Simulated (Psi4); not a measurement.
C3H11AlO, charge -1, doublet, at the geometry of the source list (a state made from the parent by changing its charge; the spin is typed, not shown lowest) (a gas-phase anion, which may not be bound at this level), with bond 16-14 at 1.6 times its length; Psi4 1.11 with HF/STO-3G.

Input for Psi4:
```
memory 2 GB

molecule {
-1 2
Al    0.10960000   -0.11830000   -0.09920000
C     1.11410000    1.39920000   -0.95560000
H     1.80290000    1.01080000   -1.71340000
H     1.74210000    1.95750000   -0.25210000
H     0.49810000    2.14440000   -1.47530000
C     1.07960000   -1.12560000    1.33950000
H     1.43320000   -0.50290000    2.17090000
H     1.97280000   -1.62070000    0.94490000
H     0.47390000   -1.92070000    1.78840000
C    -1.33550000   -1.05110000   -1.13940000
H    -1.96270000   -0.38920000   -1.75070000
H    -2.02020000   -1.64000000   -0.51910000
H    -0.89510000   -1.76390000   -1.84420000
O    -1.12560000    0.94590000    1.03830000
H    -2.07790000    0.97520000    0.91980000
H    -0.61952000    2.15134000    1.85270000
}

set {
  basis sto-3g
  reference uhf
  guess modhuckel
}

energy('scf')
print_variables()
```

Output, abridged:

```
   => Loading Basis Set <=

    Name: STO-3G
    Role: ORBITAL
    Keyword: BASIS

         ---------------------------------------------------------
                                   SCF
               by Justin Turney, Rob Parrish, Andy Simmonett
                          and Daniel G. A. Smith
                              UHF Reference
         ---------------------------------------------------------

  ==> Geometry <==

    Molecular point group: c1
    Full point group: C1

    Geometry (in Angstrom), charge = -1, multiplicity = 2:

       Center              X                  Y                   Z               Mass
    ------------   -----------------  -----------------  -----------------  -----------------
         AL           0.158432733449    -0.151750739076    -0.154581579682    26.981538530000
         C            1.162932733449     1.365749260924    -1.010981579682    12.000000000000
         H            1.851732733449     0.977349260924    -1.768781579682     1.007825032230
         H            1.790932733449     1.924049260924    -0.307481579682     1.007825032230
         H            0.546932733449     2.110949260924    -1.530681579682     1.007825032230
         C            1.128432733449    -1.159050739076     1.284118420318    12.000000000000
         H            1.482032733449    -0.536350739076     2.115518420318     1.007825032230
         H            2.021632733449    -1.654150739076     0.889518420318     1.007825032230
         H            0.522732733449    -1.954150739076     1.733018420318     1.007825032230
         C           -1.286667266551    -1.084550739076    -1.194781579682    12.000000000000
         H           -1.913867266551    -0.422650739076    -1.806081579682     1.007825032230
         H           -1.971367266551    -1.673450739076    -0.574481579682     1.007825032230
         H           -0.846267266551    -1.797350739076    -1.899581579682     1.007825032230
         O           -1.076767266551     0.912449260924     0.982918420318    15.994914619570
         H           -2.029067266551     0.941749260924     0.864418420318     1.007825032230
         H           -0.570687266551     2.117889260924     1.797318420318     1.007825032230

  Running in c1 symmetry.

  Rotational constants: A =      0.09507  B =      0.09187  C =      0.08312 [cm^-1]
  Rotational constants: A =   2850.24327  B =   2754.22034  C =   2491.95991 [MHz]
  Nuclear repulsion =  232.321526542647376

  Charge       = -1
  Multiplicity = 2
  Electrons    = 51
  Nalpha       = 26
  Nbeta        = 25

  ==> Algorithm <==

  SCF Algorithm Type is DF.
  DIIS enabled.
  MOM disabled.
  Fractional occupation disabled.
  Guess Type is MODHUCKEL.
  Energy threshold   = 1.00e-06
  Density threshold  = 1.00e-06
  Integral threshold = 1.00e-12

  ==> Primary Basis <==

  Basis Set: STO-3G
    Blend: STO-3G
    Number of shells: 28
    Number of basis functions: 40
    Number of Cartesian functions: 40
    Spherical Harmonics?: true
    Max angular momentum: 1

   => Loading Basis Set <=

    Name: (STO-3G AUX)
    Role: JKFIT
    Keyword: DF_BASIS_SCF

  ==> Integral Setup <==

  SCF_SUBTYPE=INCORE selected. In-core MEM_DF algorithm will be used.
  Using in-core AOs.

  ==> MemDFJK: Density-Fitted J/K Matrices <==

    J tasked:                   Yes
    K tasked:                   Yes
    wK tasked:                   No
    Algorithm:                 Core
    Schwarz Cutoff:           1E-12
    Mask sparsity (%):       1.2500
    Fitting Condition:        1E-10

   => Auxiliary Basis Set <=

  Basis Set: (STO-3G AUX)
    Blend: DEF2-UNIVERSAL-JKFIT
    Number of shells: 204
    Number of basis functions: 628
    Number of Cartesian functions: 735
    Spherical Harmonics?: true
    Max angular momentum: 4

  Minimum eigenvalue in the overlap matrix is 2.3621279939E-01.
  Reciprocal condition number of the overlap matrix is 1.0365172923E-01.
    Using symmetric orthogonalization.

  ==> Pre-Iterations <==

  SCF Guess: Huckel guess via on-the-fly atomic UHF (doi:10.1021/acs.jctc.8b01089) with the updated GWH rule from doi:10.1021/ja00480a005.

   -------------------------------------------------------
    Irrep   Nso     Nmo     Nalpha   Nbeta   Ndocc  Nsocc
   -------------------------------------------------------
     A         40      40      26      25      25       1
   -------------------------------------------------------
    Total      40      40      26      25      25       1
   -------------------------------------------------------

  ==> Iterations <==

                           Total Energy        Delta E     RMS |[F,P]|

   @DF-UHF iter   1:  -413.09684999842244   -4.13097e+02   4.79911e-02 ADIIS/DIIS
   @DF-UHF iter   2:  -430.71806944477993   -1.76212e+01   1.79709e-02 ADIIS/DIIS
   @DF-UHF iter   3:  -431.24427276793432   -5.26203e-01   4.71634e-03 ADIIS/DIIS
   @DF-UHF iter   4:  -431.28396226796929   -3.96895e-02   9.24897e-04 ADIIS/DIIS
   @DF-UHF iter   5:  -431.28552707796518   -1.56481e-03   2.06906e-04 ADIIS/DIIS
   @DF-UHF iter   6:  -431.28563639235881   -1.09314e-04   8.68985e-05 DIIS
   @DF-UHF iter   7:  -431.28566220427115   -2.58119e-05   3.83079e-05 DIIS
   @DF-UHF iter   8:  -431.28566805464470   -5.85037e-06   1.30812e-05 DIIS
   @DF-UHF iter   9:  -431.28566864498697   -5.90342e-07   6.12591e-06 DIIS
   @DF-UHF iter  10:  -431.28566878400471   -1.39018e-07   1.76383e-06 DIIS
   @DF-UHF iter  11:  -431.28566879494298   -1.09383e-08   3.80420e-07 DIIS
  Energy and wave function converged.

  ==> Post-Iterations <==

   @Spin Contamination Metric:   7.905301467E-04
   @S^2 Expected:                7.500000000E-01
   @S^2 Observed:                7.507905301E-01
   @S   Expected:                5.000000000E-01
   @S   Observed:                5.000000000E-01

    Orbital Energies [Eh]
    ---------------------

    Alpha Occupied:

       1A    -57.574776     2A    -19.849020     3A    -10.750402
       4A    -10.747498     5A    -10.744322     6A     -4.492074
       7A     -2.722309     8A     -2.721144     9A     -2.721052
      10A     -0.919113    11A     -0.681978    12A     -0.670417
      13A     -0.665364    14A     -0.308630    15A     -0.307430
      16A     -0.303283    17A     -0.302159    18A     -0.295090
      19A     -0.291323    20A     -0.289527    21A     -0.257873
      22A     -0.165062    23A     -0.129665    24A     -0.124386
      25A     -0.063865    26A      0.061850

    Alpha Virtual:

      27A      0.639430    28A      0.742394    29A      0.821083
      30A      0.827996    31A      0.911150    32A      0.916402
      33A      0.922864    34A      0.945545    35A      0.956801
      36A      0.961908    37A      0.964874    38A      0.987037
      39A      0.992387    40A      1.022447

    Beta Occupied:

       1A    -57.574592     2A    -19.838361     3A    -10.750270
       4A    -10.747472     5A    -10.744358     6A     -4.491733
       7A     -2.721231     8A     -2.721021     9A     -2.720946
      10A     -0.886306    11A     -0.681544    12A     -0.670269
      13A     -0.665351    14A     -0.308189    15A     -0.307252
      16A     -0.302159    17A     -0.300649    18A     -0.294842
      19A     -0.291169    20A     -0.284873    21A     -0.199278
      22A     -0.127971    23A     -0.126334    24A     -0.049498
      25A     -0.041291

    Beta Virtual:

      26A      0.637657    27A      0.655936    28A      0.775349
      29A      0.821846    30A      0.831139    31A      0.911416
      32A      0.916508    33A      0.922929    34A      0.948955
      35A      0.956947    36A      0.962015    37A      0.965113
      38A      0.991298    39A      0.992892    40A      1.034147

    Final Occupation by Irrep:
              A
    DOCC [    25 ]
    SOCC [     1 ]
    NA   [    26 ]
    NB   [    25 ]

  @DF-UHF Final Energy:  -431.28566879494298

   => Energetics <=

    Nuclear Repulsion Energy =            232.3215265426473763
    One-Electron Energy =               -1071.3315352969732430
    Two-Electron Energy =                 407.7243399593829167
    Total Energy =                       -431.2856687949429784

  UHF NO Occupations:
  HONO-2 :   24  A 1.9999768
  HONO-1 :   25  A 1.9996374
  HONO-0 :   26  A 1.0000000
  LUNO+0 :   27  A 0.0003626
  LUNO+1 :   28  A 0.0000232
  LUNO+2 :   29  A 0.0000061
  LUNO+3 :   30  A 0.0000028

Computation Completed

Properties will be evaluated at   0.000000,   0.000000,   0.000000 [a0]

Properties computed using the SCF density matrix

 Multipole Moments:

 ------------------------------------------------------------------------------------
     Multipole            Electronic (a.u.)      Nuclear  (a.u.)        Total (a.u.)
 ------------------------------------------------------------------------------------

 L = 1.  Multiply by 2.5417464519 to convert [e a0] to [Debye]
 Dipole X            :         -0.3538791            0.6773093            0.3234303
 Dipole Y            :         -1.2425256            0.1768841           -1.0656415
 Dipole Z            :         -0.7122834           -0.3087415           -1.0210249
 Magnitude           :                                                    1.5108576

 ------------------------------------------------------------------------------------

  Variable Map:
  ----------------------------------------------------------------------------
  "CURRENT ENERGY"           =>    -431.285668794943
  "CURRENT REFERENCE ENERGY" =>    -431.285668794943
  "DD SOLVATION ENERGY"      =>       0.000000000000
  "HF KINETIC ENERGY"        =>     428.033566567713
  "HF POTENTIAL ENERGY"      =>    -859.319235362656
  "HF TOTAL ENERGY"          =>    -431.285668794943
  "HF VIRIAL RATIO"          =>       2.007597773823
  "NUCLEAR REPULSION ENERGY" =>     232.321526542647
  "ONE-ELECTRON ENERGY"      =>   -1071.331535296973
  "PCM POLARIZATION ENERGY"  =>       0.000000000000
  "PE ENERGY"                =>       0.000000000000
  "SCF ITERATION ENERGY"     =>    -431.285668794943
  "SCF ITERATIONS"           =>      11.000000000000
  "SCF TOTAL ENERGY"         =>    -431.285668794943
  "TWO-ELECTRON ENERGY"      =>     407.724339959383

  Array Variable Map:
  ----------------------------------------------------------------------------
  "CURRENT DIPOLE"           =>       0.323430278419 ... -1.021024902941 1 by 3
  "SCF DIPOLE"               =>       0.323430278419 ... -1.021024902941 1 by 3
  "SCF TOTAL ENERGIES"       =>    -413.096849998422 ... -431.285668794943 1 by 11
```
